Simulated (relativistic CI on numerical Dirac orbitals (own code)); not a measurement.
Ac32+: sensitivity of the levels to the model

Base calculation: Dirac-Coulomb-Breit CI, separate exchange-only KLI orbitals for each configuration, a model potential for QED, unscaled Slater integrals.

CI space (outside the closed core [Ar] 3d10): 4s²4p⁶4d¹⁰4f¹¹, 4s²4p⁶4d¹⁰4f¹⁰5s, 4s²4p⁶4d⁹4f¹², 4s²4p⁶4d¹⁰4f⁹5s², 4s²4p⁶4d¹⁰4f¹⁰5p, 4s²4p⁶4d⁸4f¹³, 4s²4p⁵4d¹⁰4f¹², 4s²4p⁶4d¹⁰4f¹⁰5d, 4s4p⁶4d¹⁰4f¹², 4s²4p⁴4d¹⁰4f¹³, 4s²4p⁵4d⁹4f¹³, 4p⁶4d¹⁰4f¹³, 4s4p⁶4d⁹4f¹³, 4s4p⁶4d¹⁰4f¹¹5s, 4s4p⁵4d¹⁰4f¹³, 4s4p⁶4d¹⁰4f¹¹6s. Levels of other configurations are missing.

The lowest level and the first level of each name with at least 55 % of one term (blank where a level has no safe partner in the second run):

```csv
Level,Base (cm⁻¹),Shift (cm⁻¹)
4s²4p⁶4d¹⁰4f¹¹ ⁴I°15/2,0,0
4s²4p⁶4d¹⁰4f¹¹ ⁴I°13/2,68282,-241
4s²4p⁶4d¹⁰4f¹¹ ²D°5/2,86714,+167
4s²4p⁶4d¹⁰4f¹¹ ²K°15/2,120110,-89
4s²4p⁶4d¹⁰4f¹¹ ⁴G°9/2,127993,-102
4s²4p⁶4d¹⁰4f¹¹ ²P°1/2,142476,-45
4s²4p⁶4d¹⁰4f¹¹ ⁴D°7/2,161371,-22
4s²4p⁶4d¹⁰4f¹¹ ²L°17/2,165406,-6
4s²4p⁶4d¹⁰4f¹¹ ²L°15/2,232734,-250
4s²4p⁶4d¹⁰4f¹¹ ⁴D°1/2,238676,-236
4s²4p⁶4d¹⁰4f¹¹ ²F°5/2,288099,+120
4s²4p⁶4d¹⁰4f¹⁰5s ⁶I17/2,1344957,+2366
4s²4p⁶4d¹⁰4f¹⁰5s ⁶I15/2,1416975,+2998
```

At this charge energies of transitions that change n are usually good to better than 1 %, and those within a shell (Δn = 0) to a few per cent. Terms inside the open d or f shell come out 10 to 20 % too wide with unscaled integrals.

Question: One thing was changed in a second run, which moved the levels as shown. Which?
A. P86 correlation estimate
B. Breit term removed
C. QED terms removed
D. configuration mixing switched off
E. one mean potential for all configurations

Answer: E. One mean potential for all configurations. One potential for all configurations removes the relaxation of the orbitals, which moves whole configurations and changes the integrals a little.

LS names give the leading component of a level, which can be under half, so a name can repeat, a term be missing and a line seem to break the LS rules.

Timing: of two timed runs behind this, the shorter needed 1.3 s of wall time and the longer 2.5 s, on one thread (processor not recorded).
